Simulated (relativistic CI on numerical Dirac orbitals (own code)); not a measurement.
Calculated at this level of theory: Dirac-Coulomb-Breit CI, KLI orbitals optimised for each configuration, model QED (radiative potential, 1s self-energy scaled to tabulated hydrogen-like ionisation energies), unscaled Slater integrals (own radial code, finite nucleus).

The strongest absorption lines from the ground level of an ion, among the configurations computed and to levels below about 399 eV (vacuum wavelength in Å, gf): 34.864 (0.012), 35.639 (3.3), 37.962 (0.034), 44.430 (0.27).

Task: Which ion is it?
A. Ac49+
B. Bk57+
C. At45+
D. Ac51+

Result: A. Ac49+ has 40 electrons and the ground level 4s²4p⁶4d⁴ ³P0; the strongest line goes to 4s²4p⁶4d³4f ³D°1. The pattern of lines fixes the number of electrons, and along that sequence the line energies rise steadily with the charge (about as its square where n changes within one kind of shell, about linearly where n is kept but much faster in heavy ions where fine structure, which grows about as Z⁴, sets the gap, and irregularly where shells cross), which fixes Z. Configurations outside the model, such as inner-shell arrays, can give stronger lines. At this charge energies of transitions that change n are usually good to better than 1 %, and those within a shell (Δn = 0) to a few per cent.

LS names give the leading component of a level, which can be under half, so a name can repeat, a term be missing and a line seem to break the LS rules.

Run time: the calculation behind this took 2.3 s (wall time) on one thread of Arm Neoverse N1. The host was shared with other jobs, which can slow a run.
